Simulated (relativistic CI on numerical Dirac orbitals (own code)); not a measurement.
**Sensitivity of the levels of Cf4+ to α and to the nuclear radius**

Computed by Dirac-Coulomb-Breit CI, orbitals from a KLI potential per configuration, valence Slater integrals scaled by 0.85, P86 correlation energy added to each configuration, derivatives by finite differences, QED left out (own radial code, finite nucleus).

CI space (outside the closed core [Rn]): 5f⁸. The list is cut by size and lacks configurations that can hold low levels.

With x = (α/α₀)² − 1 an excitation energy changes as ω = ω₀ + qx; K = 2q/ω₀ is the relative enhancement. Terms are leading LS components, so labels can repeat. The field-shift factor is F = δν/δ⟨r²⟩ for the transition from the lowest level.

Lowest level 5f⁸ ⁷F6.

```tsv
Level	ω₀ (cm⁻¹)	q (cm⁻¹)	F (GHz/fm²)
5f⁸ ⁷F4	4889.1	-1057	0.653
5f⁸ ⁷F5	5834.8	6399	2.98
5f⁸ ⁷F3	8846.6	6471	3.61
5f⁸ ⁷F2	9297.1	3640	2.88
5f⁸ ⁷F1	11255.8	8210	4.6
5f⁸ ⁷F0	11508.8	7441	4.44
5f⁸ ³H6	17151.0	-4941	1.78
5f⁸ ⁷F4	17942.4	6605	5.31
5f⁸ ⁵L10	21878.7	1011	4.37
5f⁸ ⁵D4	22040.8	-656.5	3.95
5f⁸ ⁵H7	23072.3	-667.9	4.11
5f⁸ ⁵H5	23809.4	2249	5.11
5f⁸ ³P2	24317.4	2363	5.28
5f⁸ ⁵L8	25233.8	1371	5.09
5f⁸ ⁵G3	25257.6	2510	5.49
5f⁸ ⁵L9	25582.0	3686	5.81
5f⁸ ⁵L6	26150.5	4768	6.32
5f⁸ ⁵G2	27370.0	3675	6.24
5f⁸ ⁵F5	29108.8	-247.9	5.29
5f⁸ ⁵I6	29399.2	2741	6.25
5f⁸ ⁵L7	29792.7	6682	7.49
5f⁸ ³P0	29995.4	3078	6.61
5f⁸ ⁵D3	30562.1	10120	8.64
```

At this charge configurations can still be misplaced by up to about 7 % of their energy. Levels and lines within the n = 5 or 6 shells can be off by up to 10 % or somewhat more, and those that change n by about 2 %, since core polarisation is missing.

(1) Which transition from the lowest level has the largest |K|?

## Answers

(1) 5f⁸ ⁷F5 at 5834.8 cm⁻¹, K = 2.19.
